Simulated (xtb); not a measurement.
xtb input (GFN2-xTB):

```bash
xtb mol.xyz --gfn 2 --sp --chrg -1 --uhf 0
```
mol.xyz:
```
3

Sb     0.02751536     0.00807482     0.64696714
Cl     0.98575062    -1.59704276    -0.99434820
Cl    -1.06829669     1.57281829    -0.94655323
```

End of the output:

```
         :::::::::::::::::::::::::::::::::::::::::::::::::::::
         ::                     SUMMARY                     ::
         :::::::::::::::::::::::::::::::::::::::::::::::::::::
         :: total energy             -11.637854710197 Eh    ::
         :: gradient norm              0.011716871728 Eh/a0 ::
         :: HOMO-LUMO gap              2.024782016301 eV    ::
         ::.................................................::
         :: SCC energy               -11.638585951693 Eh    ::
         :: -> isotropic ES            0.128097779467 Eh    ::
         :: -> anisotropic ES         -0.009616467385 Eh    ::
         :: -> anisotropic XC         -0.005308772577 Eh    ::
         :: -> dispersion             -0.002803470007 Eh    ::
         :: repulsion energy           0.000731241496 Eh    ::
         :: add. restraining           0.000000000000 Eh    ::
         :: total charge              -1.000000000000 e     ::
         :::::::::::::::::::::::::::::::::::::::::::::::::::::

           -------------------------------------------------
          |                Property Printout                |
           -------------------------------------------------

    * Orbital Energies and Occupations

         #    Occupation            Energy/Eh            Energy/eV
      -------------------------------------------------------------
         1        2.0000           -0.8636933             -23.5023
         2        2.0000           -0.8631650             -23.4879
         3        2.0000           -0.5293020             -14.4030
         4        2.0000           -0.2591495              -7.0518
         5        2.0000           -0.2435163              -6.6264
         6        2.0000           -0.2434228              -6.6239
         7        2.0000           -0.2404497              -6.5430
         8        2.0000           -0.2365512              -6.4369
         9        2.0000           -0.2309172              -6.2836
        10        2.0000           -0.1226292              -3.3369 (HOMO)
        11                         -0.0482199              -1.3121 (LUMO)
        12                         -0.0456077              -1.2410
        13                          0.1972848               5.3684
Note: The following floating-point exceptions are signalling: IEEE_UNDERFLOW_FLAG IEEE_DENORMAL
normal termination of xtb
        14                          0.2135940               5.8122
        15                          0.2361877               6.4270
        16                          0.2365919               6.4380
        17                          0.2367510               6.4423
        18                          0.2370100               6.4494
        19                          0.2380886               6.4787
        20                          0.2381432               6.4802
        21                          0.2381483               6.4803
       ...                                ...                  ...
        27                          0.8289403              22.5566
      -------------------------------------------------------------
                  HL-Gap            0.0744094 Eh            2.0248 eV
             Fermi-level           -0.0854245 Eh           -2.3245 eV

     #   Z          covCN         q      C6AA      α(0)
     1  51 Sb       1.595     0.110   415.696    40.004
     2  17 Cl       0.797    -0.555   117.637    16.592
     3  17 Cl       0.797    -0.555   117.637    16.592

 Mol. C6AA /au·bohr⁶  :       1750.256922
 Mol. C8AA /au·bohr⁸  :     122057.171525
 Mol. α(0) /au        :         73.187361

Wiberg/Mayer (AO) data.
largest (>0.10) Wiberg bond orders for each atom

 ---------------------------------------------------------------------------
     #   Z sym  total        # sym  WBO       # sym  WBO       # sym  WBO
 ---------------------------------------------------------------------------
     1  51 Sb   1.529 --     2 Cl   0.764     3 Cl   0.764
     2  17 Cl   0.776 --     1 Sb   0.764
     3  17 Cl   0.776 --     1 Sb   0.764
 ---------------------------------------------------------------------------

Topologies differ in total number of bonds
Writing topology from bond orders to xtbtopo.mol

molecular dipole:
                 x           y           z       tot (Debye)
 q only:        0.092       0.027       2.170
   full:        0.082       0.024       1.919       4.882
molecular quadrupole (traceless):
                xx          xy          yy          xz          yz          zz
 q only:        2.577       9.675      -6.079      -0.082      -0.292       3.502
  q+dip:        2.947      11.348      -7.204      -0.086      -0.340       4.257
   full:        0.876       8.756      -6.962       0.112      -0.210       6.086

           -------------------------------------------------
          | TOTAL ENERGY              -11.637854710197 Eh   |
          | GRADIENT NORM               0.011716871728 Eh/α |
          | HOMO-LUMO GAP               2.024782016301 eV   |
           -------------------------------------------------

------------------------------------------------------------------------
------------------------------------------------------------------------
 total:
 SCF:
```
